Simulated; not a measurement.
Reactions of CH2F2OSi (`F[Si]1(F)CO1`).

Isolated molecules relaxed with PBE0-D4/def2-TZVP; ΔE leaves out vibrations. CCSD(T)/CBS adds triple-zeta CCSD(T) − MP2 to the extrapolated MP2 energy (def2 sets, frozen cores). This one scheme is used for every species. Double bonds are as drawn, so ΔE can hold a change between cis and trans. def2 core potentials past Kr. For Se, Sn outer-core shells are correlated without core-valence functions, which leaves a few kJ/mol of doubt a bond. Scalar relativity is left out up to krypton. Each species was taken in one conformer, which may not be the lowest.

Order these by ΔE at CCSD(T)/CBS, lowest first. (Best estimate.)
A. `F[Si]1(F)CO1` + `N#[C][SnH]([F])[F]` → `F[SiH]1CO1` + `N#[C][Sn]([F])([F])[F]`
B. `F[Si]1(F)CO1` + `O[SiH](O)/C=C\[SiH2]Cl` → `F[Si]1(Cl)CO1` + `O[SiH](O)/C=C\[SiH2]F`
C. `F[Si]1(F)CO1` + NH₃ → `N[Si]1(F)CO1` + H–F
D. `F[Si]1(F)CO1` + `O[SiH2]N[SiH3]` → `F[SiH]1CO1` + `O[SiH](F)N[SiH3]`
E. `F[Si]1(F)CO1` + `[OH][SnH2][SeH]` → `F[Si]1([SeH])CO1` + `[OH][SnH2][F]`
F. `F[Si]1(F)CO1` + CH₃OH → `CO[Si]1(F)CO1` + H–F

D (-25.7 kJ/mol), B (+7.0 kJ/mol), F (+27.4 kJ/mol), C (+61.1 kJ/mol), E (+94.9 kJ/mol), A (+107.5 kJ/mol).

Largest T1 diagnostic: 0.015, for `N#[C][Sn]([F])([F])[F]`.

Wall times of runs on species here: PBE0-D4/def2-TZVP vibrational analysis (11 runs), 1.2 s to 2.2 min each. They ran on 2 to 4 threads of various AMD EPYC, Arm Neoverse and Intel Xeon processors (where recorded). Some shared hosts; development build.
